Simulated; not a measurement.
Reactions of `N[SiH](C=O)CCl`.

Program: an electronic-structure code. Geometries: PBE0-D4/def2-TZVP. ΔE: electronic, gas phase. CBS: MP2 limit from def2 TZ/QZ plus the TZ coupled-cluster correction, frozen cores. This one scheme is used for every species, atoms too. Functionals use def2-TZVPP. No spin–orbit coupling; open shells (•) take unrestricted orbitals. Spin–orbit coupling would lower the free atoms: a little for C, Cl, O, Si. Elements past krypton have def2 core potentials. Bonds to As, Br, Sn are less sure, by a few kJ/mol each and by 10 to 20 or more in all where they break to atoms, as the def2 sets lack core-valence functions. Scalar relativity is left out up to krypton. Each species was taken in one conformer, which may not be the lowest.

```
                                                                     reaction  ωB97X-V (kcal/mol)  CCSD(T)/CBS(def2) (kcal/mol)
                    `N[SiH](C=O)CCl` + `[AsH3]` → `N[SiH]([AsH2])C=O` + `CCl`                -6.9                          -7.6
                             `N[SiH](C=O)CCl` + HBr → `N[SiH](Br)C=O` + `CCl`               -26.1                         -26.4
                         `N[SiH](C=O)CCl` → 2 C• + Cl• + 6 H• + N• + O• + Si•              1062.2                        1057.4
                                         `N[SiH](C=O)CCl` → `C=C[Si](N)(O)Cl`               -73.2                         -77.8
`N[SiH](C=O)CCl` + `[CH3][SnH2][F]` → `[CH3][SnH]([F])[CH2]Cl` + `N[SiH2]C=O`                 4.7                           3.2
                                       `N[SiH](C=O)CCl` → `O=CCCl` + `N[SiH]`                38.8                          37.5
                              `N[SiH](C=O)CCl` + H–F → `N[SiH](F)CCl` + `C=O`               -40.0                         -38.9
                              `N[SiH](C=O)CCl` + H₂O → `N[SiH](O)CCl` + `C=O`               -29.9                         -29.4
                             `N[SiH](C=O)CCl` + HCl → `N[SiH](Cl)CCl` + `C=O`               -29.7                         -29.8
                               `N[SiH](C=O)CCl` + H₂O → `N[SiH](C=O)CO` + HCl                 9.6                          11.6
```

Largest T1 diagnostic: 0.015, for `C=O`.

Wall-clock times of runs on species here (2 to 13 atoms): PBE0-D4/def2-TZVPP single point (20 runs), 0.15 to 6 s each on 2 to 4 threads, plus one NVIDIA H100 GPU for 3 of the runs; wB97X-V/def2-TZVPP single point (20 runs), 0.4 to 13 s each on 2 to 4 threads, plus one NVIDIA H100 GPU for 3 of the runs; PBE0-D4/def2-TZVP vibrational analysis (13 runs), 0.8 s to 3.8 min each on 2 to 4 threads; PBE0-D4/def2-TZVP relaxation (20 runs), 0.65 to 88 s each on 2 to 4 threads, plus one NVIDIA H100 GPU for 4 of the runs. They ran on various AMD EPYC and Arm Neoverse processors (where recorded). Some hosts and some GPUs were shared with other jobs. The program was a development build.
